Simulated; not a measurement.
Effect of the nuclear size on the astatine ion At+, [Hg] 6p4. Method: Dirac Kohn-Sham, BLYP, spin-unpolarised, spherical densities, finite nucleus; open shells are shared between the two j in proportion to 2j + 1; Fermi nuclear charge, rms radius 5.5391 fm; computed with a radial shooting solver on a logarithmic mesh with Libxc functionals. The rms radius is varied about that value; shifts are against it.

rms radius (fm),total energy shift (eV),density at nucleus (e/bohr^3),1s1/2 shift (meV),2s1/2 shift (meV),5p1/2 shift (meV),6s1/2 shift (meV),6p1/2 shift (meV),6p3/2 shift (meV),7s1/2 (empty) shift (meV)
4.7249,-48.3,3.778e+06,-19100,-2990,0.124,-5.67,0.324,0.587,-0.782
5.1791,-21.9,3.618e+06,-8640,-1350,0.055,-2.57,0.147,0.266,-0.354
5.5391,0,3.505e+06,0.000,0.000,0.000,0.000,0.000,0.000,0.000
5.9047,23.0,3.401e+06,9090,1420,-0.055,2.70,-0.154,-0.280,0.372
6.1927,41.7,3.325e+06,16500,2580,-0.097,4.89,-0.279,-0.506,0.674

Slopes of the eigenvalues against <r^2> in GHz/fm^2, as finite differences over the two radii next to the reference (eigenvalue slopes, not the field-shift constants of lines): 1s1/2 533000, 2s1/2 83500, 5p1/2 -3.29, 6s1/2 158, 6p1/2 -9.04, 6p3/2 -16.4, 7s1/2 (empty) 21.8.

Run times: 5 timed runs behind this needed 0.18 to 0.19 s of wall time each (median 0.19 s), on one thread (processor not recorded).
